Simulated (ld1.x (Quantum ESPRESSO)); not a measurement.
BLYP RRKJ dataset for Se, scalar-relativistic all-electron reference.

selenium (Se), norm-conserving RRKJ (Kleinman–Bylander form), made with ld1.x (Quantum ESPRESSO) 7.5 (BLYP, scalar-relativistic). Core [Ar] 3d10, reference 4s2 4p3.5 (charge +0.5). Waves: 4s (bound): rc 1.25 bohr; 4p (bound): rc 1.40 bohr; 4d channel at 0.35 Ry: rc 1.50 bohr. Local part: all-electron potential smoothed inside 1.20 bohr (lloc = -1). Core correction: none.

Calculated quality:

- Cutoffs needed: 50 Ry and 70 Ry (the cutoffs (Ry, on a coarse ladder) from which the occupation-weighted sum of valence levels, in a spherical-Bessel basis at the reference potential, stays within 10 and 1 mRy of its value at 400 Ry)
- Ghost test: ghost state, extra bound levels that the all-electron valence spectrum of the same l lacks: s at -31.5 eV; a true bound ghost makes a file unfit for plane-wave use (spherical-Bessel basis up to 400 Ry, 20 bohr box)
- Configuration tests: 1 of 7 tests not solved or not reliable; not counted: 4s2 4p0 (solver errors, printed error -25.8 eV)

Generation and tests took about 4 s on one core of a shared server CPU.
